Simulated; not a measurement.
The numbers below are computed, except where a source is named.
Rn XLIII, configuration [Kr] 4d8.

Level of theory: Dirac Kohn-Sham, BLYP, spin-unpolarised, spherical densities, finite nucleus; open shells fill j = l - 1/2 first; Fermi nuclear charge, rms radius 5.6915 fm (a radial shooting solver on a logarithmic mesh with Libxc functionals).

Energy parts (eV):
part                       energy
total                  -612484.48
kinetic                 731085.65
electron-nucleus      -1475413.01
Hartree                 141329.27
exchange-correlation     -9486.38

Orbitals (lengths in bohr, moments of r in powers of bohr; r(90%) holds 90 % of the orbital's charge):
orbital	occ.	eigenvalue (eV)	r(90%)
1s1/2	2	-100241.6	0.0277
2s1/2	2	-19778.11	0.0985
2p1/2	2	-19110.00	0.0857
2p3/2	4	-16359.44	0.0982
3s1/2	2	-6242.445	0.238
3p1/2	2	-5941.850	0.229
3p3/2	4	-5308.971	0.252
3d3/2	4	-4823.391	0.226
3d5/2	6	-4690.625	0.232
4s1/2	2	-2708.475	0.472
4p1/2	2	-2575.497	0.472
4p3/2	4	-2381.310	0.507
4d3/2	4	-2169.931	0.502
4d5/2	4	-2130.010	0.512

The highest occupied level is 4d5/2 at -2130.0 eV. For comparison, the ionisation energy in NIST's Atomic Spectra Database is 2158 eV (theoretical). In exact Kohn-Sham theory the highest level is minus the ionisation energy, but local and semilocal functionals leave it too shallow, through self-interaction and a potential that decays too fast; potentials with the right tail come closer. Summed over all electrons, <r^2> = 2.709 bohr^2, which gives a Langevin (diamagnetic) susceptibility term of -2.15 x 10^-6 cm^3/mol. The density falls to 0.001 e/bohr^3 at r = 0.97 bohr.

Beside tabulated values, note that spin-unpolarised runs miss the spin-polarisation part of the exchange energy of open shells.

Time and hardware: the calculation behind this took 0.09 s (wall time) on one thread (processor not recorded).
